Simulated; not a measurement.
The numbers below are computed, except where a source is named.
All-electron atom: Bk V in [Rn] 5f7 (the NIST ground configuration). Level of theory: Dirac Kohn-Sham, BP86, spin-unpolarised, spherical densities, finite nucleus; open shells fill j = l - 1/2 first; Fermi nuclear charge, rms radius 5.82 fm (estimated from 0.836 A^(1/3) + 0.57 fm) (a radial shooting solver on a logarithmic mesh with Libxc functionals).

Normalised radial functions P(r) = r R(r) (large component), r in bohr:

r           5f7/2
0.001925   0.0000
0.002241   0.0000
0.002589   0.0000
0.00299    0.0000
0.00348    0.0000
0.004019   0.0000
0.004642   0.0000
0.005361   0.0000
0.006241   0.0000
0.007208   0.0000
0.008324   0.0001
0.009613   0.0001
0.01119    0.0002
0.01292    0.0004
0.01493    0.0007
0.01724    0.0012
0.02007    0.0020
0.02318    0.0033
0.02677    0.0054
0.03116    0.0090
0.03599    0.0142
0.04156    0.0223
0.048      0.0343
0.05588    0.0530
0.06453    0.0783
0.07452    0.1129
0.08607    0.1584
0.1002     0.2190
0.1157     0.2870
0.1336     0.3612
0.1556     0.4377
0.1797     0.4961
0.2075     0.5260
0.2396     0.5117
0.279      0.4343
0.3222     0.2957
0.3721     0.0976
0.4297    -0.1440
0.5003    -0.4173
0.5777    -0.6599
0.6672    -0.8536
0.7706    -0.9753
0.8971    -1.0160
1.036     -0.9783
1.196     -0.8833
1.393     -0.7439
1.609     -0.5959
1.858     -0.4498
2.146     -0.3180
2.498     -0.2032
2.885     -0.1213
3.331     -0.0653
3.847     -0.0314
4.479     -0.0125
5.173     -0.0045

5f7/2: eigenvalue -46.247 eV, 1 radial node at r = 0.395 bohr, <r> = 1.13 bohr, 90 % of the charge inside 1.77 bohr.

Timing: the calculation behind this took 0.22 s of wall time on one thread (processor not recorded).
